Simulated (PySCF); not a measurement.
Choosing a molecule for a target property.

All species are isolated and taken at one optimised geometry, non-relativistic unless stated. Electronic properties by PySCF.

The conformers computed, where there is a choice (atom-mapped SMILES and torsion angles):
- `[CH2:1]=[C:2]([CH3:3])[SiH2:4][C@@H:5]([CH3:6])[F:7]`: C1–C2–Si4–C5 11°, C2–Si4–C5–C6 71°
- `[N:1]#[C:2][CH2:3][CH2:4][C:5](=[O:6])[F:7]`: C2–C3–C4–C5 -74°, C3–C4–C5–O6 -10°
- `[O:1]=[CH:2][Si+:3]([SiH3:4])[CH:5]([F:6])[F:7]`: O1–C2–Si3–Si4 -52°, C2–Si3–C5–F6 -174°
- `[CH3:1][NH:2][NH:3][CH2:4][C:5]([F:6])([F:7])[F:8]`: C1–N2–N3–C4 -149°, N2–N3–C4–C5 72°, N3–C4–C5–F6 50°
- `[F:1][CH2:2][c:3]1[cH:4][cH:5][o:6][n:7]1`: F1–C2–C3–C4 -19°

The conformers of `O[C@@H]1C[C@@H]2C[C@H]1[C@@H]2F` aren't listed.

Task: Wanted: static isotropic polarisability above 80 au (wB97X-D/def2-SVPD) and HOMO energy above -11 eV (wB97X-D/def2-SVPD), at GFN2-xTB geometries. Which candidate meets both?
A. `C=C(C)[SiH2][C@@H](C)F`
B. `O=C[Si+]([SiH3])C(F)F`
C. `O[C@@H]1C[C@@H]2C[C@H]1[C@@H]2F`
D. `FC(CCC#N)=O`

Result: A. Computed values:
```
                        species  static isotropic polarisability  HOMO energy
                    FC(CCC#N)=O                          52.8 au    -11.58 eV
O[C@@H]1C[C@@H]2C[C@H]1[C@@H]2F                          68.5 au     -9.83 eV
          O=C[Si+]([SiH3])C(F)F                          84.0 au    -14.36 eV
         C=C(C)[SiH2][C@@H](C)F                          87.7 au     -9.58 eV
```

Task: Wanted: dipole moment above 2 D (wB97X-D/def2-SVPD) and HOMO–LUMO gap below 11 eV (wB97X-D/def2-SVPD), at GFN2-xTB geometries. Which candidate meets both?
A. `N#CCCC(=O)F`
B. `CNNCC(F)(F)F`
C. `Fc1cnccn1`
D. `C=C(C)[SiH2][C@@H](C)F`

Result: B. Computed values:
```
               species  dipole moment  HOMO–LUMO gap
             Fc1cnccn1         1.58 D        9.76 eV
C=C(C)[SiH2][C@@H](C)F         2.36 D       11.03 eV
          CNNCC(F)(F)F         4.03 D       10.92 eV
           N#CCCC(=O)F         5.06 D       12.38 eV
```

Task: Wanted: lowest singlet excitation above 6.25 eV (TDDFT wB97X-D/def2-SVPD) and lowest triplet excitation (Tamm–Dancoff) below 6 eV (TDA wB97X-D/def2-SVPD), at GFN2-xTB geometries. Which candidate meets both?
A. `N#CCCC(=O)F`
B. `O=C[Si+]([SiH3])C(F)F`
C. `O[C@@H]1C[C@@H]2C[C@H]1[C@@H]2F`
D. `FC1=NC=CN=C1`
E. `C=C(C)[SiH2][C@@H](C)F`
F. `CNNCC(F)(F)F`

Result: E. Computed values:
```csv
species,lowest singlet excitation,lowest triplet excitation (Tamm–Dancoff)
O=C[Si+]([SiH3])C(F)F,1.93 eV,1.50 eV
FC1=NC=CN=C1,4.45 eV,3.78 eV
N#CCCC(=O)F,6.17 eV,5.62 eV
CNNCC(F)(F)F,6.33 eV,6.13 eV
C=C(C)[SiH2][C@@H](C)F,6.73 eV,4.39 eV
O[C@@H]1C[C@@H]2C[C@H]1[C@@H]2F,7.30 eV,7.06 eV
```

Task: Wanted: electronic spatial extent ⟨r²⟩ about the centre of nuclear charge below 640 bohr² (wB97X-D/def2-SVPD) and smallest rotational constant above 1.7 GHz (GFN2-xTB), at GFN2-xTB geometries. Which candidate meets both?
A. `O=C[Si+]([SiH3])C(F)F`
B. `N#C[C@@H]1C[C@H](F)O1`
C. `CNNCC(F)(F)F`
D. `N#CCCC(=O)F`
E. `n1occc1CF`
F. `Fc1nccnc1`

Result: F. Computed values:
```csv
species,electronic spatial extent ⟨r²⟩ about the centre of nuclear charge,smallest rotational constant
Fc1nccnc1,588 bohr²,1.908 GHz
N#C[C@@H]1C[C@H](F)O1,689 bohr²,1.795 GHz
n1occc1CF,704 bohr²,1.559 GHz
N#CCCC(=O)F,793 bohr²,1.475 GHz
CNNCC(F)(F)F,1036 bohr²,1.190 GHz
O=C[Si+]([SiH3])C(F)F,1352 bohr²,0.793 GHz
```

Run times: 8 timed runs behind this (TDDFT wB97X-D/def2-SVPD; inputs of 10 to 18 atoms) needed 17 s to 1.8 min of wall time each (median 48 s), on one thread of various Arm Neoverse and Intel Xeon processors (where recorded). Some hosts were shared with other jobs.
